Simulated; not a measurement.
Reaction (ligand exchange at the In–C bond): `O[CH2][InH][Br]` + NH₃ → `[NH2][InH][Br]` + CH₃OH

Gas-phase electronic energies from the program, PBE0-D4/def2-TZVP geometries. CCSD(T)/CBS is the MP2 limit (def2-TZVPP, def2-QZVPP) plus CCSD(T) − MP2 in def2-TZVPP, frozen cores. This one scheme is used for every species. DFT in def2-TZVPP. B3LYP here is the variant with VWN-RPA as its local correlation; programs differ in this. HSE06 is defined as in plane-wave codes. def2 core potentials past Kr. For Br, In outer-core shells are correlated without core-valence functions, which leaves a few kJ/mol of doubt a bond. Scalar relativity is left out up to krypton. Each species was taken in one conformer, which may not be the lowest.

`O[CH2][InH][Br]`:

```xyz
8

O     1.623   -0.233   -0.278
C     0.375   -0.859   -0.383
In   -1.235    0.547   -0.001
Br   -0.061    2.170    1.535
H     1.619    0.363    0.482
H     0.262   -1.696    0.320
H     0.282   -1.261   -1.393
H    -2.864    0.969   -0.281
```

NH₃:

Z-matrix (Å, degrees):
```
N
H 1 1.013
H 1 1.013 2 107.1
H 1 1.013 2 107.1 3 -114.5
```

`[NH2][InH][Br]`:

Z-matrix (Å, degrees):
```
N
In 1 1.996
H 1 1.008 2 121.5
H 1 1.008 2 118.8 3 -144.8
Br 2 2.479 1 109.9 3 161.7
H 2 1.695 1 130.2 3 -23.4
```

CH₃OH:

Cartesian coordinates in Å:
```
C 0.090 -0.128 0.320
O -0.690 0.566 -0.626
H -0.416 -0.036 1.281
H 1.097 0.295 0.423
H 0.181 -1.196 0.084
H -0.262 0.500 -1.482
```

Question: Is it downhill or uphill in electronic energy at CCSD(T)/CBS, and by how much? (Estimate.)

Answer: Computed: Downhill: ΔE = -40.2 kJ/mol.

Question: What do these levels give: LDA (SPW92), BLYP-D4, r2SCANh-D4, ωB97X-V, revPBE, PBE0, B3LYP, r2SCANh, r2SCAN0, HSE06, RPA@PBE/def2-TZVPP, MP2/CBS(def2)? (Estimate.)

Answer: Computed: LDA (SPW92) -22.2, BLYP-D4 -28.8, r2SCANh-D4 -34.6, ωB97X-V -42.1, revPBE -30.6, PBE0 -34.4, B3LYP -38.9, r2SCANh -35.3, r2SCAN0 -37.6, HSE06 -34.0, RPA@PBE/def2-TZVPP -40.3, MP2/CBS(def2) -40.1 kJ/mol.

Largest T1 diagnostic among the species: 0.013.

At CCSD(T), def2-SVP lies −7.7 kJ/mol from the extrapolated value and def2-TZVPP +0.2 kJ/mol. From BLYP to BHLYP (50 % exact exchange), in def2-TZVPP and without D4, ΔE moves by −12.1 kJ/mol. In def2-TZVPP, CCSD(T) changes the Hartree–Fock value by +21.7 kJ/mol (the triples alone add +3.0 kJ/mol) and MP2 changes it by +21.8 kJ/mol.

Wall-clock times of runs on species here (4 to 8 atoms): BLYP-D4/def2-TZVPP single point (4 runs), 0.46 to 2.4 s each on 2 to 4 threads; CCSD(T)/def2-SVP single point (4 runs), 0.51 to 9 s each on 2 to 4 threads; wB97X-V/def2-TZVPP single point (4 runs), 1.9 to 8 s each on 2 to 4 threads; PBE0-D4/def2-TZVP relaxation (4 runs), 2.4 to 56 s each on 2 to 4 threads; CCSD(T)/def2-TZVPP single point (4 runs), 1.6 s to 3.1 min each on 2 to 4 threads; CCSD(T)/def2-QZVPP single point (2 runs), 10 to 87 s each on 2 threads. They ran on AMD EPYC 7R13 or Arm Neoverse V1 (where recorded). Some hosts were shared with other jobs. The program was a development build.
